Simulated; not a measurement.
**Correcting a cheap level on molecular compounds of Cd**

The vertical ionisation energy (cation less neutral) in eV of 7 molecular compounds of Cd: x at MP2/def2-TZVPP, y at CCSD(T)/def2-TZVPP. Shapes, held fixed at every level: PBE0-D4/def2-TZVP. Programs: an electronic-structure code.

| molecule | x (eV) | y (eV) |
| --- | --- | --- |
| C2H7CdNO (SMILES C[N](C)[Cd][OH]) | 8.04 | 7.75 |
| C4H10Cd (SMILES [CH3][Cd][CH](C)C) | 8.39 | 8.18 |
| CH3CdClS (SMILES C[S][Cd][Cl]) | 9.16 | ? |
| Cd(NH2)(OH) | 9.57 | 9.32 |
| Cd(OH)Cl | 11.17 | 10.81 |
| CdCl2 (SMILES [Cl][Cd][Cl]) | 11.62 | 11.40 |
| CdF2 (SMILES [F][Cd][F]) | 13.60 | 13.18 |

Problem. Fit y = c + s·x to the known rows and predict y for CH3CdClS.

Solution. 
1. Means of the 6 rows: x = 10.3983, y = 10.107.
2. Σ(Δx)² = 22.62, Σ(Δx·Δy) = 22.041, so the slope is 22.041/22.62 = 0.9744.
3. Intercept: 10.107 − (0.9744) × 10.3983 = -0.025. The largest residual of the fit is 0.10.
4. CH3CdClS: -0.025 + 0.9744 × 9.16 = 8.90 eV.

CCSD(T)/def2-TZVPP gives 9.02 eV, so the prediction is off by -0.12 eV, about the largest residual. Uncorrected, MP2/def2-TZVPP misses CH3CdClS by +0.14 eV, and the other rows by 0.29 on average. The line overshoots: the miss goes from +0.14 to -0.12. Left out in turn, the other rows are missed by 0.08 eV on average, so much of the error is systematic among these molecules. Cations run unrestricted. For atoms past krypton def2 sets carry core potentials with scalar relativity. Outer-core shells of Cd are correlated, in sets that cover them unevenly.

Time and hardware: 7 timed runs behind this (CCSD(T)/def2-TZVPP single point; inputs of 3 to 15 atoms) took 5 s to 10 min of wall time each (median 10 s), on 2 to 4 threads of AMD EPYC 7R13 or Arm Neoverse V2 (where recorded), plus one NVIDIA H100 GPU for 3 of the runs. Launch command of the longest: `dft run in.yaml --threads 4 --pin off --events-out ev --progress --plain --max-ram 11315MiB`. Some hosts and some GPUs were shared, and the program was a development build.
